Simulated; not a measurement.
Values are calculated unless marked as measured or tabulated.
Correlation energies from several functionals, in hartree. Species: H 1s1; Eu [Xe] 4f7 6s2; Be [He] 2s2; Tl3+ [Xe] 4f14 5d10. Level of theory: non-relativistic Kohn-Sham, exchange-only B88, spin-polarised, spherical densities, point nucleus (a radial shooting solver on a logarithmic mesh with Libxc functionals). Every spin shell is full or empty, so the densities are truly spherical. Functionals are evaluated on that one density, not self-consistently.

functional           H       Eu         Be     Tl3+
PW92         -0.021969  -6.1708   -0.22383  -8.3059
VWN5         -0.021929  -6.1969   -0.22457  -8.3399
Wigner               0  -3.2890   -0.18329  -4.2506
PBE         -0.0056752  -3.5196  -0.084758  -4.8921
PBEsol      -0.0076321  -3.9674   -0.10380  -5.4684
P86         -0.0023473  -3.9829  -0.092767  -5.4867
PW91        -0.0062942  -3.7928  -0.093521  -5.2487
AM05         -0.019187  -5.7772   -0.19594  -7.8338
TPSS                 0  -3.5217  -0.086339  -4.8898
revTPSS              0  -3.5606  -0.091950  -4.9274
SCAN                 0  -3.5667  -0.083086  -4.9028
r2SCAN               0  -3.5832  -0.083267  -4.9166
B95                  0  -4.3408  -0.092262  -6.0827
Tao-Mo               0  -3.4226  -0.063846  -4.7847

Timing: 4 timed runs behind this took 0.06 to 0.24 s of wall time each, on one thread (processor not recorded).
